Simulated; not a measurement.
Rn20+, configuration [Kr] 4d10 4f14 5s2 5p4.

Calculated with a radial shooting solver on a logarithmic mesh with Libxc functionals: non-relativistic Kohn-Sham, LDA (Slater exchange, Perdew-Wang correlation), spin-unpolarised, spherical densities, point nucleus; relativity is left out, which matters for an element this heavy.

Energy parts (Ry):
total: -43431.2464
kinetic: 43419.7070
electron-nucleus: -101006.4999
Hartree: 14884.1013
exchange-correlation: -728.5548

Orbitals (lengths in bohr, moments of r in powers of bohr; <r^-3> diverges for s and p1/2; r(90%) holds 90 % of the orbital's charge):
| orbital | occ. | eigenvalue (Ry) | r(90%) | <r^-3> | <r> | <r^2> |
|---|---|---|---|---|---|---|
| 1s | 2 | -6443.555 | 0.0313 | - | 0.01760 | 0.0004138 |
| 2s | 2 | -1126.919 | 0.113 | - | 0.07385 | 0.006388 |
| 2p | 6 | -1088.915 | 0.100 | 22770 | 0.06231 | 0.004697 |
| 3s | 2 | -299.7622 | 0.269 | - | 0.1849 | 0.03892 |
| 3p | 6 | -281.4163 | 0.261 | 5076 | 0.1756 | 0.03562 |
| 3d | 10 | -247.0954 | 0.235 | 916.4 | 0.1526 | 0.02712 |
| 4s | 2 | -94.66683 | 0.567 | - | 0.3984 | 0.1784 |
| 4p | 6 | -86.41795 | 0.575 | 1275 | 0.3989 | 0.1802 |
| 4d | 10 | -71.09589 | 0.587 | 209.1 | 0.3977 | 0.1816 |
| 4f | 14 | -50.07041 | 0.605 | 51.40 | 0.3899 | 0.1777 |
| 5s | 2 | -41.02972 | 1.10 | - | 0.7895 | 0.6925 |
| 5p | 4 | -37.72245 | 1.14 | 351.3 | 0.8141 | 0.7385 |

The highest occupied level is 5p at -513.24 eV. The electron density at the nucleus is 4.574e+05 e/bohr^3.

Time and hardware: the calculation behind this took 0.09 s of wall time on one thread (processor not recorded).
